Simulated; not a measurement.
A set of 12 reactions (ligand exchange), with CCSD(T)/CBS values in kJ/mol:

```csv
reaction,ΔE
`[AlH2][Se][SiH3]` + `[OH][GeH2][O][SiH3]` → `[SiH3][O][GeH2][O][SiH3]` + `[AlH2][SeH]`,-35.1
`[OH][Ge]([OH])([OH])[SiH3]` + `[OH][In]([OH])[Cl]` → `[OH][In]([Cl])[O][SiH3]` + `[OH][GeH]([OH])[OH]`,-83.6
`FCS[SiH2]Cl` + `CC(N)=O` → `CC(=O)N[SiH2]Cl` + `FCS`,-6.8
`BC(F)C[SiH3]` + `[AsH3]` → `[SiH3][AsH2]` + `BC(C)F`,-37.4
`C[SiH2][GeH2][CH3]` + `N[SiH3]` → `C[SiH2]N[SiH3]` + `[CH3][GeH3]`,-46.5
`[AlH2][Se][SiH3]` + `CCN` → `CC[NH][AlH2]` + `[SiH3][SeH]`,34.9
`O[SiH2]O[SiH](Cl)Cl` + `OC(O)F` → `O[SiH2]OC(O)F` + `O[SiH](Cl)Cl`,16.0
`B[SiH2]Cl` + HI → `Cl[SiH2]I` + BH₃,-102.6
`[F][GeH2][SiH2]S` + `BCS` → `BC[S][GeH2][F]` + `[SiH3]S`,-49.3
`[SiH3]C[SiH](Cl)Cl` + `C=C[SiH2]S` → `C=C[SiH2]S[SiH](Cl)Cl` + `C[SiH3]`,-54.6
`[OH][SbH2]` + `C=C=N` → `C=C=[N][SbH2]` + H₂O,-15.9
`[SiH3]N1BC1` + `[OH][Cd][Br]` → `[SiH3][O][Cd][Br]` + `B1CN1`,-34.5
```

Computed with an electronic-structure code on PBE0-D4/def2-TZVP structures; ΔE is electronic, products minus reactants. CCSD(T)/CBS is the MP2 limit (def2-TZVPP, def2-QZVPP) plus CCSD(T) − MP2 in def2-TZVPP, frozen cores. This one scheme is used for every species. Functionals use def2-TZVPP. B3LYP here is the variant with VWN-RPA as its local correlation; programs differ in this. def2 core potentials past Kr. For As, Br, Cd, Ge, I, In, Sb, Se outer-core shells are correlated without core-valence functions, which leaves a few kJ/mol of doubt a bond. Scalar relativity is left out up to krypton. One conformer a species, not always the lowest.

Q: Give the mean, mean absolute and largest difference (level minus CCSD(T)/CBS, kJ/mol) for: r2SCAN-D4, PBE0-D4, ωB97M-V, B2PLYP, PBE, PBE0, B3LYP, HF/def2-TZVPP, SCS-MP2/def2-TZVPP, CCSD(T)/def2-TZVPP, HF/def2-QZVPP, SCS-MP2/def2-QZVPP, MP2/CBS(def2), CCSD/CBS(def2). (An estimate is asked.)

A: Computed: 
| level | mean | mean absolute | largest |
| --- | --- | --- | --- |
| r2SCAN-D4 | 2.4 | 3.8 | 8.2 |
| PBE0-D4 | 5.0 | 6.3 | 17.5 |
| ωB97M-V | 0.2 | 2.3 | 5.8 |
| B2PLYP | -0.8 | 2.7 | -6.8 |
| PBE | 8.5 | 10.4 | 29.1 |
| PBE0 | 5.5 | 7.0 | 16.5 |
| B3LYP | 1.6 | 5.6 | 10.0 |
| HF/def2-TZVPP | -6.6 | 10.3 | -28.6 |
| SCS-MP2/def2-TZVPP | -4.0 | 4.4 | -11.2 |
| CCSD(T)/def2-TZVPP | -0.4 | 3.0 | 8.9 |
| HF/def2-QZVPP | -7.2 | 11.1 | -31.6 |
| SCS-MP2/def2-QZVPP | -4.0 | 4.1 | -11.5 |
| MP2/CBS(def2) | -3.0 | 5.0 | -16.9 |
| CCSD/CBS(def2) | -0.5 | 1.7 | -3.4 |

The largest T1 diagnostic in the set is 0.016, for `[OH][In]([OH])[Cl]` (customary mark 0.02).

CCSD(T)/CBS is a level of theory with its own doubt, and the functionals carry their triple-zeta basis error, so these figures describe this set and don't rank the functionals.

Wall-clock times of runs on species here (2 to 14 atoms): PBE0-D4/def2-TZVPP single point (47 runs), 0.2 to 8.5 s each on 2 to 8 threads, plus one NVIDIA H100 GPU for 4 of the runs; wB97M-V/def2-TZVPP single point (47 runs), 0.55 to 22 s each on 2 to 8 threads, plus one NVIDIA H100 GPU for 4 of the runs; PBE0-D4/def2-TZVP relaxation (47 runs), 0.8 s to 3.7 min each on 2 to 8 threads, plus one NVIDIA H100 GPU for 5 of the runs; CCSD(T)/def2-QZVPP single point (9 runs), 1.4 s to 8.6 min each on 2 to 4 threads, plus one NVIDIA H100 GPU for 2 of the runs. They ran on various AMD EPYC, Arm Neoverse and Intel Xeon processors (where recorded). Some hosts and some GPUs were shared with other jobs. The program was a development build.
